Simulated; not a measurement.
The actinium ion Ac2+ inside a hard spherical wall (all orbitals vanish at R), configuration held at [Rn] 7s1 and not refilled when levels cross. Calculated with a radial shooting solver on a logarithmic mesh with Libxc functionals: scalar-relativistic Kohn-Sham, r2SCAN, spin-polarised, spherical densities, finite nucleus; open shells are filled with parallel spins first (spin-orbit coupling, left out, can overturn this in heavy ions); meta-GGA in the generalised Kohn-Sham scheme; Fermi nuclear charge, rms radius 5.6697 fm. Eigenvalues in eV for spin up, with the zero of energy where the potential of the charges vanishes at infinity; a dash marks a level that is unbound or too diffuse for the functional's potential to be trusted. A positive occupied level is held by the wall or, in an anion where self-interaction has pushed it up, behind a barrier. The pressure on the wall is -dE/dV.

R (bohr)  E (hartree)  kinetic (hartree)    e(5d)    e(6s)    e(6p)    e(7s)  e(6d, empty)  e(7p, empty)  pressure (GPa)
free      -25693.9365          29796.332  -95.880  -55.524  -34.429  -15.047       -14.291       -10.221               0
8         -25693.9344          29796.357  -95.803  -55.450  -34.360  -14.961       -14.230        -9.853           0.115
7         -25693.9275          29796.417  -95.645  -55.299  -34.222  -14.719       -14.089        -9.131           0.595
4         -25693.3824          29799.409  -91.362  -51.676  -30.669   -1.372        -7.823        12.862             126
3         -25690.9022          29810.961  -80.900  -42.640  -19.441   37.483        11.132        63.193            1470
2         -25669.5201          29893.061  -40.486   13.347   54.488   232.90        115.36        288.45           34300
1.5       -25602.8148          30115.730   38.230   170.58   245.30   630.79        341.84        721.93          276000

Timing: 7 timed runs behind this took 0.25 to 0.3 s of wall time each (median 0.28 s), on one thread (processor not recorded).
